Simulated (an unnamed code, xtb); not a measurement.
Relative energy of two isomers of CH2BFS

We compare X, `FBC=S`, a singlet, with Y, `FCB=S`, a singlet. Both are isolated molecules in the gas phase, relaxed with B3LYP-D3(BJ)/def2-SVP; the shapes shown needn't be the lowest conformers.

X (Å):

```xyz
6

C     0.9037    0.2851   -0.2419
B    -0.5694   -0.2112    0.0016
F    -1.5650    0.6435   -0.1727
S     2.1800   -0.7113   -0.0637
H     1.0727    1.3341   -0.5428
H    -0.8269   -1.3381    0.3396
```

Y (Å):

```xyz
6

C    -3.1097    1.0762    1.2978
B    -2.2792    1.6018    2.5020
F    -3.0353    1.9329    0.2129
S    -1.4355    2.0984    3.7807
H    -4.1682    0.9558    1.5971
H    -2.7443    0.0752    0.9994
```

Runs give these differences E(Y) − E(X): GFN2-xTB −1.7 kcal/mol; HF/STO-3G −4.0 kcal/mol (at GFN2-xTB geometries); r2SCAN-D4/def2-SVP +0.8 kcal/mol (at GFN2-xTB geometries).

Q: Estimate E(Y) − E(X) at the level CCSD(T)/def2-TZVPP.

A: Calculated at CCSD(T)/def2-TZVPP: E(Y) − E(X) = +5.2 kcal/mol, so structure X lies lower.

Level by level:

```
                level               geometry  E(Y) − E(X) (kcal/mol)  departure from the last row (kcal/mol)  job, with rough time for the two
             GFN2-xTB               GFN2-xTB                      −1.7                                    −6.9                      optimisation
            HF/STO-3G               GFN2-xTB                      −4.0                                    −9.2               single point, 0.2 s
   r2SCAN-D4/def2-SVP               GFN2-xTB                      +0.8                                    −4.3               single point, 1.9 s
B3LYP-D3(BJ)/def2-SVP  B3LYP-D3(BJ)/def2-SVP                      +3.7                                    −1.5                optimisation, 15 s
        HF/def2-TZVPP  B3LYP-D3(BJ)/def2-SVP                      +6.4                                    +1.2           part of the CCSD(T) run
       MP2/def2-TZVPP  B3LYP-D3(BJ)/def2-SVP                      +4.4                                    −0.8           part of the CCSD(T) run
   CCSD(T)/def2-TZVPP  B3LYP-D3(BJ)/def2-SVP                      +5.2                                                        single point, 51 s
```

As drawn, Y has 1 C–F, 1 B=S, 1 C–H in place of 1 B–F, 1 C=S, 1 B–H.

GFN2-xTB, HF/STO-3G put the two in the other order. The largest departure from CCSD(T)/def2-TZVPP is that of HF/STO-3G, 9.2 kcal/mol.

With harmonic frequencies from B3LYP-D3(BJ)/def2-SVP (ideal gas, rigid rotor, one conformer each, 298.15 K, 1 atm): on the last row, ΔE + ΔZPE = +7.0 kcal/mol. A mode under 50 cm⁻¹ makes harmonic enthalpies and free energies unreliable, so none is given.

The correlated steps freeze 8 core orbitals. Codes used: unnamed code, xtb 6.7.1; the last row on 2 threads of Arm Neoverse V1 on a shared host.
